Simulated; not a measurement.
Results of a calculation; reference values are marked as such.
The nobelium ion No34+, 68 electrons, occupied as [Xe] 4f14. Level of theory: Dirac Kohn-Sham, relativistic LDA (MacDonald-Vosko exchange, VWN5 correlation), spin-unpolarised, spherical densities, finite nucleus; Fermi nuclear charge, rms radius 5.9 fm (estimated from 0.836 A^(1/3) + 0.57 fm) (a radial shooting solver on a logarithmic mesh with Libxc functionals).

Radial electron density D(r) = 4 pi r^2 rho(r):

| r (bohr) | D(r) (e/bohr) |
|---|---|
| 0.002064 | 86.89 |
| 0.002688 | 109.2 |
| 0.003472 | 131.4 |
| 0.004521 | 151.7 |
| 0.005839 | 164.9 |
| 0.007604 | 168.3 |
| 0.009822 | 161.2 |
| 0.01279 | 149.6 |
| 0.01652 | 145.8 |
| 0.02151 | 160.3 |
| 0.02779 | 186.7 |
| 0.03618 | 201.5 |
| 0.04674 | 185.9 |
| 0.06086 | 163.8 |
| 0.07925 | 177.8 |
| 0.1024 | 199.8 |
| 0.1333 | 169.0 |
| 0.1722 | 129.7 |
| 0.2242 | 142.0 |
| 0.2896 | 133.9 |
| 0.3771 | 77.55 |
| 0.4872 | 40.71 |
| 0.6344 | 20.35 |
| 0.8195 | 5.265 |
| 1.067 | 0.4172 |
| 1.378 | 0.008757 |

D(r) has 4 maxima, at r = 0.00719, 0.0359, 0.103, 0.249 bohr, and minima at 0.0156, 0.0639, 0.181 bohr, inside which lie 2.14, 10.76, 30.35 electrons.

The calculation behind this took 0.12 s of wall time on one thread (processor not recorded).
